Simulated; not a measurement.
PBE against PBE0 for TiF(OH)3, multiplicity 1. Each level is taken at its own relaxed geometries (where no basis is named, def2-TZVP; DFT functionals carry a dispersion term only where D3 is named).

The structure compared is the lowest at PBE0 among those that both levels reach and that pass the checks made (modes over 15 cm⁻¹, clear bonding, no singlet with degenerate open orbitals and, where defined, T1 under 0.022 for singlets or 0.03 for open shells and <S²> within 0.1 of the pure value). Its geometry at PBE0:

```xyz
8

Ti    -0.1502    -0.3477    -0.1791
O     -0.3108    -0.4785     1.5981
H     -0.8046     0.0287     2.2434
O      1.5750    -0.1543    -0.6121
H      2.3774    -0.1440    -0.0890
O     -1.0762     1.0681    -0.7617
H     -0.8255     1.8448    -1.2633
F     -0.7851    -1.8172    -0.9363
```
Charge 0, spin multiplicity 1.

```tsv
quantity	PBE	PBE0	PBE − PBE0
tetrahedral (C1) above tetrahedral (C3) [another conformation, F–Ti–O–H torsions 17/101/125° against 117°] (kcal/mol)	0.6	0.6	0.0
tetrahedral (Cs) above tetrahedral (C3) [another conformation, F–Ti–O–H torsions 0/95° against 117°] (kcal/mol)	0.9	0.9	0.0
mean F–Ti bond (Å)	1.790	1.771	+0.019
mean O–H bond (Å)	0.970	0.958	+0.012
mean O–Ti bond (Å)	1.812	1.789	+0.023
highest mode (cm⁻¹)	3770	3937	-166
harmonic zero-point energy (kcal/mol)	24.71	25.62	-0.92
```

Energy differences are electronic, without zero-point terms. The ab initio and DFT runs are restricted. Only some starts were tried; other isomers or loose complexes may lie lower. Modes are matched by rank, not by symmetry. 

PBE0 is itself an approximate functional, so these are differences between two approximations. Differences are taken before rounding.
Like structures have the same bonds, angles within 12° and torsions within 30°; open shells and d-metal species must also agree within 0.045 Å and 12 % in the top mode, and such a diatomic may not be both longer by over 0.015 Å and stiffer by over 3 % at one level, to screen out the grossest mismatches of electronic state.
Bonds are judged by distance (1.2 times the sum of covalent radii, 1.32 for bridging hydrogen, 1.5 where pieces are held stiffly; atoms across a flat four-ring of two O, N, S or halogen bridges, and doubly bridged s-block atoms, are not joined).
